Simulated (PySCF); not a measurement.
Steps of a relaxation of [La(NCS)2]+

[La(NCS)2]+ (singlet). PySCF 2.14.0, RKS r2SCAN, La lcecp-1-SVP with ECP46, N def2-SVP, C def2-SVP, S def2-SVP; non-relativistic Hamiltonian with scalar-relativistic core potentials where named; density fitting; no spin-orbit coupling. Origin of the start: displaced along the imaginary mode. Columns: position (Å) and force (eV/Å). Energies are counted from the last step; some of the 24 steps are shown. Forces carry noise of the integration grid, about 0.01 to 0.03 eV/Å.

Run from Python with OMP_NUM_THREADS=2. Where DIIS fails, smearing, a level shift and second-order steps follow.
It took 3.3 min on 2 threads of Intel(R) Xeon(R) Platinum 8488C (Sapphire Rapids), with other jobs on the host, from the converged density of the start.

```xyz
7
step 0  E = 0.608 eV
La   -0.0725   -0.1792    0.0000     0.02    0.08    0.00
N     0.0794    0.1962    2.2837    -0.03   -0.09   -0.55
C     0.0938    0.2317    3.5085    -0.01   -0.04   -0.25
S     0.0876    0.2165    5.0721     0.03    0.08    0.04
N     0.0794    0.1962   -2.2837    -0.03   -0.09    0.55
C     0.0938    0.2317   -3.5085    -0.01   -0.04    0.25
S     0.0876    0.2165   -5.0721     0.03    0.08   -0.04
```

```xyz
7
step 8  E = 0.108 eV
La   -0.4592   -1.1346    0.0000    -0.16   -0.39    0.00
N    -0.0407   -0.1005    1.9084     0.09    0.22    0.43
C     0.1362    0.3365    3.0411     0.11    0.26    0.45
S     0.3586    0.8862    4.5036    -0.11   -0.28   -0.79
N    -0.0407   -0.1005   -1.9084     0.09    0.22   -0.43
C     0.1362    0.3365   -3.0411     0.11    0.26   -0.45
S     0.3586    0.8862   -4.5036    -0.11   -0.28    0.79
```

```xyz
7
step 15  E = 0.023 eV
La   -0.5807   -1.4351    0.0000    -0.04   -0.08    0.00
N    -0.0993   -0.2453    1.7961     0.05    0.13    0.11
C     0.1553    0.3838    2.8159    -0.02   -0.06    0.20
S     0.4588    1.1339    4.1559    -0.02   -0.03   -0.25
N    -0.0993   -0.2453   -1.7961     0.05    0.13   -0.12
C     0.1553    0.3838   -2.8159    -0.02   -0.06   -0.19
S     0.4588    1.1339   -4.1559    -0.02   -0.03    0.25
```

Task: Where does the relaxation end?

Result: It converges at step 23 in C2v:
```xyz
7
step 23  E = 0
La   -0.6527   -1.6128    0.0000
N    -0.1563   -0.3862    1.7711
C     0.1556    0.3845    2.6699
S     0.5515    1.3628    3.8202
N    -0.1563   -0.3862   -1.7711
C     0.1556    0.3845   -2.6699
S     0.5515    1.3628   -3.8202
```

Task: How did the contacts change?

Result: 
| contact | start (Å) | end (Å) |
| --- | --- | --- |
| La1–N2 (NCS) | 2.319 | 2.211 |
| La1–N5 (NCS) | 2.319 | 2.211 |


No frequency check is given that shows the relaxed geometry to be a minimum.
